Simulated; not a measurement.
`C[N](C)[ZnH]` → `[CH2]` (triplet) + `C[NH][ZnH]` at 298.15 K and 1 bar (formal loss of a carbene).

Gas-phase electronic energies from the program, PBE0-D4/def2-TZVP geometries. CBS: MP2 limit from def2 TZ/QZ plus the TZ coupled-cluster correction, frozen cores. This one scheme is used for every species. Triplets are unrestricted, without spin–orbit coupling. Scalar relativity is left out up to krypton.

```
          species  CCSD(T)/CBS energy (Eh)  H − E (kJ/mol)  S (J/(mol·K))
   `C[N](C)[ZnH]`              -1913.37223           248.8          323.5
`[CH2]` (triplet)                -39.09499            55.4          195.3
     `C[NH][ZnH]`              -1874.12279           172.4          305.0
```

H − E and S are ideal-gas, rigid-rotor, harmonic terms from PBE0-D4/def2-TZVP, with the whole ground term of open shells counted as degenerate. 1 Eh = 2625.50 kJ/mol, R = 8.31446 J/(mol·K).

By hand: ΔE, ΔH, ΔS and ΔG.

ΔE = (-39.09499) + (-1874.12279) − (-1913.37223) = 0.15445 Eh = 405.5 kJ/mol. Δ(H − E) = 55.4 + 172.4 − 248.8 = -21.0, so ΔH = 384.5 kJ/mol. ΔS = 195.3 + 305.0 − 323.5 = 176.8 J/(mol·K). ΔG = 384.5 − 298.15 × (176.8)/1000 = 331.8 kJ/mol.

By hand: the equilibrium constant, and the temperature at which ΔG would vanish if ΔH and ΔS stayed fixed.

log₁₀ K = −ΔG/(RT ln 10) = -58.1. ΔG = 0 at ΔH/ΔS = 2175 K.

The number of gas molecules changes by +1, which sets the sign of ΔS. A doubt of 5 kJ/mol in ΔE shifts log₁₀ K by 0.9 here. A triplet takes part, so the spin changes. These are equilibria of isolated gas molecules and say nothing of rates. Largest T1 diagnostic: 0.015 (customary marks: 0.02 for closed shells, 0.045 for open ones).

Wall times of runs on species here (3 to 11 atoms): PBE0-D4/def2-TZVP relaxation (3 runs), 2.4 to 19 s each; PBE0-D4/def2-TZVP vibrational analysis (3 runs), 1.9 s to 2 min each. They ran on 2 to 4 threads of various AMD EPYC, Arm Neoverse and Intel Xeon processors. The hosts were shared with other jobs. The program was a development build.
